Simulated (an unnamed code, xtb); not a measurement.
One start relaxed at several levels (xtb for GFN2-xTB, else the unnamed code in def2-TZVP; the unnamed code runs restricted): C5H10, drawn as C=CC(C)C.

```xyz
15

C     -0.3148     0.5974    -1.8539
C     -1.1455    -0.5020     0.9298
C      1.3349    -0.6614     0.4573
C      0.1305     0.2776     0.5914
C     -0.0519     1.1212    -0.6506
H     -0.4366     1.2490    -2.7129
H     -0.4103    -0.4743    -1.9942
H     -2.0046     0.1959     1.0262
H     -1.3766    -1.2505     0.1422
H     -1.0203    -1.0336     1.8972
H      1.1673    -1.4140    -0.3423
H      2.2489    -0.0774     0.2160
H      1.5081    -1.1961     1.4156
H      0.3363     0.9681     1.4389
H      0.0345     2.2002    -0.5607
```
Charge 0, spin multiplicity 1.

The start has about Cs symmetry, which a relaxation tends to keep; saddle points are then followed down their imaginary modes, and whether a run stops on one can hang on numerical noise. Bonds are judged by distance (1.2 times the sum of covalent radii, 1.32 for bridging hydrogen, 1.5 where pieces are held stiffly; atoms across a flat four-ring of two O, N, S or halogen bridges, and doubly bridged s-block atoms, are not joined).

```
level               first stationary point  lowering from it (kcal/mol)  final structure  point group   C–C bonds (Å)   C–H bonds (Å)  lowest mode (cm⁻¹)  rough cost (core-s, shared machine)
-----------  -----------------------------  ---------------------------  ---------------  -----------  --------------  --------------  ------------------  -----------------------------------
GFN2-xTB      first-order saddle, 38i cm⁻¹                          0.8       same bonds           C1  1.319 to 1.533  1.076 to 1.099                  82                                    -
PBE0-D3(BJ)  first-order saddle, 109i cm⁻¹                          2.5       same bonds           C1  1.326 to 1.528  1.084 to 1.100                 120                                 2000
```

GFN2-xTB: Another start of this set ends 8.32 kcal/mol lower at this level (CC1(C)CC1; C2v).
PBE0-D3(BJ): Another start of this set ends 2.61 kcal/mol lower at this level (C=C(C)CC; C1).
